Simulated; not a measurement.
One elementary step

Start structure (CH4O2Si, singlet), relaxed at PBE0-D4/def2-TZVP:

Si1  (-0.611, -0.675, -1.115)
H2  (0.569, 0.215, -0.958)
H3  (-0.690, -1.124, -2.529)
H4  (-1.842, 0.071, -0.758)
H5  (-0.458, -1.854, -0.227)
O6  (0.014, 0.591, 2.114)
C7  (1.011, 1.122, 1.862)
O8  (2.007, 1.653, 1.612)
(Å)

The step: SiH₄ + CO₂ → CH₄O₂Si ([O][CH][O][SiH3]); bonds formed: Si1–O6, H2–C7; bonds broken: Si1–H2. Computed with an electronic-structure code (basis: def2-TZVPP and def2-QZVPP); correlated methods freeze the cores. Extrapolation: Hartree–Fock as exp(−7.88 √X), correlation as X^−2.97. Energies below are by CCSD(T) at an estimated basis limit (MP2 extrapolated from triple and quadruple zeta, plus CCSD(T) − MP2 in triple zeta).

Problem. What are the electronic barrier and the energy of the step, from the start structure to the end structure? (Judge from chemistry; the value comes from the calculation.)

Solution. By the calculation: Barrier 182.3 kJ/mol; step energy -47.5 kJ/mol (downhill); reverse barrier, their difference, 229.8 kJ/mol. Barrier and step energy count from the start structure, the reverse barrier from the end structure.

The saddle point: One imaginary mode of 655i cm⁻¹.
```
  pair  start (Å)  saddle (Å)  end (Å)
Si1–O6       3.52        2.06     1.67
 H2–C7       2.99        1.39     1.11
Si1–H2       1.49        1.66     2.81
```

Zero-point energy (harmonic, PBE0-D4): ZPE is 114.7 kJ/mol at the start and 117.3 kJ/mol at the saddle, so the barrier goes from 182.3 to 185.0 kJ/mol.

T1 diagnostic: at most 0.020.

Labels in which every atom is bracketed show which atoms are joined, not bond orders.

For scale, one of the runs: CCSD(T)/def2-TZVPP, 191 basis functions, launched by `dft run in.yaml --threads 2 --pin off --events-out ev --progress --plain --max-ram 4352MiB`. Time: 55 s of wall clock on 2 CPU threads of an Arm Neoverse V1; the host was shared. Peak host memory: 2.1 GiB.
